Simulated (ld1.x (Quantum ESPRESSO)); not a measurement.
**Pu (Z = 94): TM pseudisation with Wu–Cohen, scalar-relativistic reference atom.**

- Element: plutonium (Pu)
- Generator: ld1.x (Quantum ESPRESSO) 7.5
- Type: norm-conserving Troullier–Martins (Kleinman–Bylander form)
- Functional: Wu–Cohen
- Relativity: scalar-relativistic
- Frozen core: [Xe] 4f14 5d10
- Valence charge: 16
- Reference configuration: 5f6 6s2 6p6 6d0 7s0 7p0 (charge +2)
- Partial waves: 6s (bound): rc 1.70 bohr; 6p (bound): rc 1.75 bohr; 6d (bound, empty): rc 2.75 bohr; 5f (bound): rc 1.75 bohr
- Local potential: all-electron potential smoothed inside 2.05 bohr (lloc = -1)
- Core correction: a·sin(br)/r model core, default radius (core density twice the valence density)

All-electron outer shells of the reference configuration (Wu–Cohen, scalar-relativistic, ld1.x):

```
shell  level (eV)  outermost node (bohr)  outermost maximum (bohr)
   5p     -236.18                   0.39                      0.67
   5d     -119.17                   0.41                      0.76
   6s      -62.47                   0.75                      1.29
   6p      -35.78                   0.85                      1.56
   5f      -15.22                   0.42                      0.99
   7s      -14.46                   1.68                      3.14
   6d      -13.10                   1.03                      2.27
   7p       -9.59                   2.11                      4.13
```

Results:

- Cutoffs needed: 100 Ry and 110 Ry (the cutoffs (Ry, on a coarse ladder) from which the occupation-weighted sum of valence levels, in a spherical-Bessel basis at the reference potential, stays within 10 and 1 mRy of its value at 400 Ry)
- Ghost test: no extra level below or beside the all-electron valence levels (s, p, d, f tested) (spherical-Bessel basis up to 400 Ry, 20 bohr box)
- Largest excitation error: -54 meV (all-electron minus pseudo) for 5f5 6s2 6p6 6d0 7s2 7p0, out of 7 test configurations

Generation and tests took about 3.3 s on one core of a shared server CPU.
